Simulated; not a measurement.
One geometry of `C[O][GaH][OH]`, several functionals.

```yaml
crystal:
  periodic: [false, false, false]
  atoms:
    - {symbol: C, position_ang: [-0.138896, 1.437138, -0.481119]}
    - {symbol: O, position_ang: [0.323712, 0.231065, -1.042929]}
    - {symbol: Ga, position_ang: [0.338568, -1.301459, -0.156876]}
    - {symbol: O, position_ang: [-0.293966, -1.141501, 1.506020]}
    - {symbol: H, position_ang: [0.667879, 2.178260, -0.484709]}
    - {symbol: H, position_ang: [-0.494188, 1.322603, 0.548859]}
    - {symbol: H, position_ang: [-0.962515, 1.831807, -1.086043]}
    - {symbol: H, position_ang: [0.858280, -2.601175, -0.813537]}
    - {symbol: H, position_ang: [-0.298864, -1.956727, 2.010334]}
basis:
  gaussian: {orbitals: def2-TZVPP}
hamiltonian: {xc: lda}
output: {orbitals: {seedname: orbitals}}
```

```sh
$ dft run in.yaml --threads 2 --pin off --events-out ev --progress --plain --max-ram 32768MiB --backend cpu
```

It prints (some lines left out):

```
Functional definition: SPW92
1145 factors; their error is unknown
mean field evaluation 1: about -57455.0005 eV, gradient 1.0e2 eV
mean field evaluation 2: about -57343.6926 eV, gradient 2.4e2 eV
mean field evaluation 4: about -57470.5270 eV, gradient 2.8e1 eV
mean field evaluation 8: about -57471.7544 eV, gradient 2.1e-1 eV
mean field evaluation 16: about -57471.7367 eV, gradient 8.7e-5 eV
mean field -57471.73667312 eV, -2112.0473669947 hartree, gradient 1.8e-5 eV, S^2 0.000000; 0 other end points of the search recorded, 0 dependent functions left out
reference -57471.73671458 eV, -2112.0473685186 hartree; 29, 29 occupied and 182, 182 virtual orbitals, 1145 factors
Total energy: -57471.73671458 eV, -2112.0473685186 hartree
```

Hardware: 2 threads of an AMD EPYC 7R13 on a shared host. Wall time 1.2 s, peak host memory 0.26 GiB.

Changing it to `hamiltonian: {xc: {name: B2PLYP}}` (abridged; 5.5 s):

```
Functional definition: B2PLYP
mean field evaluation 16: about -57572.5305 eV, gradient 1.3e-4 eV
mean field -57572.53054702 eV, -2115.7514735403 hartree, gradient 6.5e-6 eV, S^2 0.000000
12 core orbitals not correlated: weight in the atoms' cores, before any rotation towards them, 1.000 or more for the frozen orbitals, at most 0.000 for the correlated occupied ones
second order -29.41361228 eV of doubles, -0.00000000 eV of singles
Total energy: -57580.47239341 eV, -2116.0433310117 hartree
```

Changing it to `hamiltonian: {xc: {name: B3LYP}, dispersion: d4}` and forces (abridged; 4.3 s):

```
Functional definition: B3LYP
mean field evaluation 16: about -57595.5142 eV, gradient 2.2e-4 eV
mean field -57595.51416621 eV, -2116.5961059666 hartree, gradient 1.1e-5 eV, S^2 0.000000
Total energy: -57595.75750619 eV, -2116.6050485459 hartree
Atom 0 force    -0.125516     0.362097     0.128610 eV/Å
Atom 1 force     0.087204    -0.072213    -0.197312 eV/Å
Atom 2 force     0.131274    -0.298164    -0.178786 eV/Å
Atom 3 force    -0.080242     0.026596     0.204739 eV/Å
Atom 4 force    -0.044275    -0.034934     0.001866 eV/Å
Atom 5 force     0.020284     0.017487    -0.065943 eV/Å
Atom 6 force     0.041432    -0.015831     0.034819 eV/Å
Atom 7 force    -0.011831     0.032045     0.010393 eV/Å
Atom 8 force    -0.018330    -0.017083     0.061615 eV/Å
Dipole moment:     0.012557    -0.297726     0.144668 e Å
```

With the line `hamiltonian: {xc: {name: BHLYP}, dispersion: d4}` (abridged; 3.4 s):

```
Functional definition: BHLYP
mean field evaluation 16: about -57590.5276 eV, gradient 2.1e-5 eV
mean field -57590.52756384 eV, -2116.4128517094 hartree, gradient 2.1e-5 eV, S^2 0.000000
Total energy: -57590.71632489 eV, -2116.4197885501 hartree
```

With the line `hamiltonian: {xc: {name: wB97M-V}}` and forces (abridged; 11 s):

```
Functional definition: wB97M-V
mean field evaluation 16: about -57589.1945 eV, gradient 4.8e-5 eV
mean field -57589.19451717 eV, -2116.3638631479 hartree, gradient 4.8e-5 eV, S^2 0.000000
Total energy: -57589.19456694 eV, -2116.3638649769 hartree
Atom 0 force    -0.109815     0.318880     0.112205 eV/Å
Atom 1 force     0.075213    -0.165504    -0.107445 eV/Å
Atom 2 force     0.083751    -0.177713    -0.119133 eV/Å
Atom 3 force    -0.012303    -0.049419     0.061376 eV/Å
Atom 4 force    -0.080467    -0.069753     0.004065 eV/Å
Atom 5 force     0.031007     0.002125    -0.086013 eV/Å
Atom 6 force     0.077583    -0.035144     0.063788 eV/Å
Atom 7 force    -0.051560     0.123479     0.065387 eV/Å
Atom 8 force    -0.013409     0.053049     0.005770 eV/Å
Dipole moment:     0.015882    -0.312744     0.144488 e Å
```

The same input with `hamiltonian: {xc: {name: BLYP}, dispersion: d4}` (abridged; 2.1 s):

```
Functional definition: BLYP
mean field evaluation 16: about -57594.6214 eV, gradient 8.9e-5 eV
mean field -57594.62135965 eV, -2116.5632959307 hartree, gradient 2.2e-5 eV, S^2 0.000000
Total energy: -57594.95305843 eV, -2116.5754856359 hartree
```

B3LYP takes the VWN-RPA correlation (the form of Gaussian; ORCA's B3LYP/G).
